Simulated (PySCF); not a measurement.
Input of a run (PBE0-D3(BJ)/def2-SVP geometry optimisation, gas phase (PySCF 2.14.0)), started from GFN2-xTB:
```
{"job": {"xc": "PBE0", "basis": "def2-SVP", "d3": "d3bj", "grid": 1, "kind": "geom"}, "charge": 0, "multiplicity": 1}
C      2.168665    -0.765397    -0.251023
C      0.746174    -0.317672    -0.100101
C     -0.279058    -1.140326    -0.255944
C     -1.714910    -0.743848    -0.114280
C     -1.881340     0.702745     0.224555
C     -0.868123     1.534594     0.381862
C      0.566618     1.134623     0.242574
H      2.664896    -0.198604    -1.039003
H      2.719844    -0.596505     0.674135
H      2.219727    -1.822684    -0.497667
H     -0.107042    -2.180567    -0.502410
H     -2.189822    -1.358608     0.661172
H     -2.250037    -0.965606    -1.046623
H     -2.901236     1.045804     0.338219
H     -1.040765     2.574761     0.626186
H      1.096859     1.356215     1.177755
H      1.042551     1.753107    -0.529317
```

Output (energies in Eh, forces in Eh/bohr):
```
step   0  E = -272.22367879  max force = 0.017923
step   1  E = -272.22555090  max force = 0.002776
step   2  E = -272.22557753  max force = 0.000708
step   3  E = -272.22557785  max force = 0.000209
optimisation converged
```

Problem. Summarise the run.

Solution. The energy falls by 5.0 kJ/mol over 4 energy and gradient evaluations, the largest force component goes from 0.0179 to 2.1e-04 Eh/bohr, and the atoms move by 0.020 Å rms after alignment. The bond that changes most is C2=C3 (fully substituted alkene carbon to alkene CH carbon), which lengthens by 0.016 Å. Bonds longer at the end by more than 0.005 Å: 12 of 17; shorter: 0. Among the angles that change most is H16–C7–H17, from 106.0° to 103.9°. The energy never rose by more than 1e-6 Eh on the way. The first step brought 99 % of the lowering.

Problem. What are the final bond lengths?

Solution. C1–C2 1.497 Å, C2=C3 1.340 Å, C3–C4 1.496 Å, C4–C5 1.496 Å, C5=C6 1.335 Å, C6–C7 1.496 Å, C2–C7 1.504 Å, C1–H8 1.104 Å, C1–H9 1.104 Å, C1–H10 1.099 Å, C3–H11 1.096 Å, C4–H12 1.108 Å, C4–H13 1.108 Å, C5–H14 1.095 Å, C6–H15 1.095 Å, C7–H16 1.108 Å, C7–H17 1.108 Å. Numbering counts from 1 in the input's order; the species is 1-methyl-1,4-cyclohexadiene (`C1CC=C(CC=1)C`).

The run used 148 basis functions and 24 SCF cycles in all.

Whether it is a minimum is left open (no frequencies).

The PBE0-D3(BJ)/def2-SVP geometry optimisation behind this (17 atoms in its input) took 33 s (wall time) on one thread (processor not recorded).
